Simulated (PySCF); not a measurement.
**Dipole moment and polarisability of W(CNtBu)(CO)5**

W(CNtBu)(CO)5, C10H9NO5W (singlet state).
Cartesian coordinates in Å at the PBE0-D3(BJ)/def2-SVP level; atoms count from 1:
```xyz
26
C10H9NO5W angstrom
W     -0.010   -0.011   -2.640
C     -0.018    0.000   -0.513
N     -0.020    0.005    0.658
C     -0.008    0.010    2.087
C      1.448    0.104    2.549
C     -0.809    1.224    2.564
C     -0.651   -1.292    2.571
H      1.915    1.028    2.179
H      1.487    0.107    3.648
H      2.029   -0.754    2.181
H     -0.817    1.254    3.663
H     -1.848    1.169    2.209
H     -0.362    2.157    2.192
H     -0.089   -2.163    2.204
H     -1.688   -1.370    2.215
H     -0.655   -1.316    3.670
C      0.006   -0.022   -4.690
O      0.018   -0.029   -5.837
C      2.055   -0.009   -2.609
O      3.200   -0.012   -2.588
C     -2.076   -0.016   -2.639
O     -3.221   -0.018   -2.632
C     -0.013    2.055   -2.638
O     -0.014    3.200   -2.634
C     -0.003   -2.076   -2.611
O      0.004   -3.221   -2.589
```

Level: CAM-B3LYP/def2-SVPD (PySCF), static field, nuclei fixed, core orbitals frozen in the response. The polarisability tensor in these axes (au):

```
x   191.59  -0.11   0.16
y    -0.11 191.60   0.09
z     0.16   0.09 238.16
```

Task: Diagonalise the tensor; give its mean and Δα, where Δα² is half the sum of the squared differences of the eigenvalues.

Result: Principal values 191.48, 191.71 and 238.17 au; mean 207.12 au = 30.69 Å³ = 34.15 × 10⁻⁴⁰ C²·m²/J; Δα = 46.57 au (22 % of the mean).

Task: What is the dipole moment, and where does it point?

Result: (-0.01, 0.04, 6.96) D, 6.96 D in size, pointing from the negative to the positive side. Measured along this direction, the outermost atoms are O18 at the negative end and H11, H16 and H9 at the positive end.

Task: Find the Langevin capture rate constant for NH4+ (18.034 u) meeting this molecule (406.999 u), k = 2.342 × 10⁻⁹ cm³/s × √(α in Å³ / reduced mass in u).

Result: The reduced mass is 17.27 u, so k = 3.12 × 10⁻⁹ cm³/s. The formula leaves out the permanent dipole, which adds to the capture rate.

Task: In a dilute gas of rigid molecules at 273 K, how does the orientational term μ²/3kT compare with the electronic polarisability?

Result: In Gaussian units μ²/3kT = 429.00 Å³ against 30.69 Å³, a ratio of 13.98; the Debye molar polarisation (4π/3)N_A(α + μ²/3kT) is 1159.6 cm³/mol, leaving out the vibrational part.

Task: What molar refraction does this α imply?

Result: Lorentz–Lorenz: R = (4π/3)N_A α = 2.5225 cm³/(mol·Å³) × 30.69 Å³ = 77.4 cm³/mol, in the limit of long wavelengths.

Task: Refractivity n − 1 of an ideal gas of it at 298.15 K and 1 atm, from the electronic α?

Result: N = p/kT = 2.4615 × 10¹⁹ cm⁻³, so n − 1 = 2π × N × 30.69 × 10⁻²⁴ cm³ = 4747 × 10⁻⁶ at long wavelengths.

Geometry: PBE0-D3(BJ)/def2-SVP; no solvent, vibrations or thermal averaging. Atoms past krypton carry effective core potentials; spin–orbit coupling is left out.

The TDDFT CAM-B3LYP/def2-SVPD run behind this (26 atoms in its input) took 3.7 min of wall time on 2 threads of Intel Xeon 6975P-C, with a peak memory of 4.5 GiB. The host was shared with other jobs, which can slow a run.
